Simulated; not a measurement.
Reactions of C$_{3}$H$_{9}$CdNO (`CC(C)[O][Cd][NH2]`).

Calculated with an electronic-structure code (gas phase, PBE0-D4/def2-TZVP geometries, no zero-point term in ΔE). CCSD(T)/CBS is the MP2 limit (def2-TZVPP, def2-QZVPP) plus CCSD(T) − MP2 in def2-TZVPP, frozen cores. This one scheme is used for every species. DFT in def2-TZVPP. Elements past krypton have def2 core potentials. For Br, Cd, Ga, Zr outer-core shells are correlated without core-valence functions, which leaves a few kJ/mol of doubt a bond. Scalar relativity is left out up to krypton. One conformer a species, not always the lowest.

| reaction | ωB97M-V (eV) | B2PLYP (eV) | CCSD(T)/CBS(def2) (eV) |
| --- | --- | --- | --- |
| `CC(C)[O][Cd][NH2]` + `CN[SiH2]Cl` → `CC(C)N(C)[SiH2]Cl` + `[NH2][Cd][OH]` | -0.13 | -0.07 | -0.18 |
| `CC(C)[O][Cd][NH2]` + `C[S][AlH][F]` → `C[S][Cd][NH2]` + `CC(C)[O][AlH][F]` | -1.09 | -1.09 | -1.06 |
| `CC(C)[O][Cd][NH2]` + `[Cl][GaH][Br]` → `[NH2][Cd][Br]` + `CC(C)[O][GaH][Cl]` | -0.77 | -0.74 | -0.79 |
| `CC(C)[O][Cd][NH2]` + `C[O][Zr]([NH2])([Cl])[O]C` → `C[O][Zr]([Cl])([NH]C(C)C)[O]C` + `[NH2][Cd][OH]` | -0.11 | -0.09 | -0.19 |

Largest T1 diagnostic: 0.016, for `C[O][Zr]([NH2])([Cl])[O]C`.

Wall-clock times of runs on species here: PBE0-D4/def2-TZVP vibrational analysis (9 runs), 21 s to 4.4 min each. They ran on 2 to 4 threads of various AMD EPYC and Arm Neoverse processors (where recorded), plus one NVIDIA H100 GPU for 3 of the runs. Some shared hosts and GPUs; development build.
